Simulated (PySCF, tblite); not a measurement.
Isomers of C6H9FSSi. Method: GFN2-xTB as coded in tblite; computed harmonic values from a numerical Hessian at the method's own geometry, unscaled. This tight-binding method is rough: wavenumbers can miss measured ones by several per cent, in bad cases by 10 to 20. Modes of hydrogen on silicon can be 10 to 20 % off. One conformer each.

Electronic energies: PBE0/pcSseg-1 single points on the GFN2-xTB geometries (PySCF, gas phase).

```json
{"SMILES": "C#C[C@](C)([SiH3])C(=S)CF", "electronic energy, lowest = 0 (kJ/mol)": "291.9"}
{"SMILES": "C#C[C@@H](C)[C@@H]1SC[Si@@H]1F", "electronic energy, lowest = 0 (kJ/mol)": "44.5"}
{"SMILES": "C[Si@H](CF)c1cccs1", "electronic energy, lowest = 0 (kJ/mol)": "0.0"}
```

Problem. How do GFN2-xTB zero-point energies change the relative energies?

Solution. 
```tsv
SMILES	ZPE (kJ/mol)	of it from modes above 1550 cm⁻¹	electronic (kJ/mol)	with ZPE, lowest = 0 (kJ/mol)	lowest mode (cm⁻¹)	rings
C[Si@H](CF)c1cccs1	340.6	159.5	0.0	0.0	22	1
C#C[C@@H](C)[C@@H]1SC[Si@@H]1F	340.8	173.9	44.5	44.7	38	1
C#C[C@](C)([SiH3])C(=S)CF	324.1	164.9	291.9	275.4	54	0
```

The zero-point energies span 16.7 kJ/mol, from `C#C[C@](C)([SiH3])C(=S)CF` to `C#C[C@@H](C)[C@@H]1SC[Si@@H]1F`. The order is unchanged.

Problem. And how do the electronic energies of GFN2-xTB itself compare?

Solution. `C[Si@H](CF)c1cccs1` 17.5; `C#C[C@@H](C)[C@@H]1SC[Si@@H]1F` 0.0; `C#C[C@](C)([SiH3])C(=S)CF` 148.0 kJ/mol, lowest = 0. Against the energies above, taken from the same isomer `C[Si@H](CF)c1cccs1`, the largest difference is 161.4 kJ/mol.

Wall-clock times with 18 atoms in the input: PBE0/pcSseg-1 NMR shielding in PySCF (3 runs), 47 to 84 s each. They ran on one thread of Arm Neoverse N1 or Arm Neoverse V1. Each time covers all that its run computed. The hosts were shared, so the times are rough.
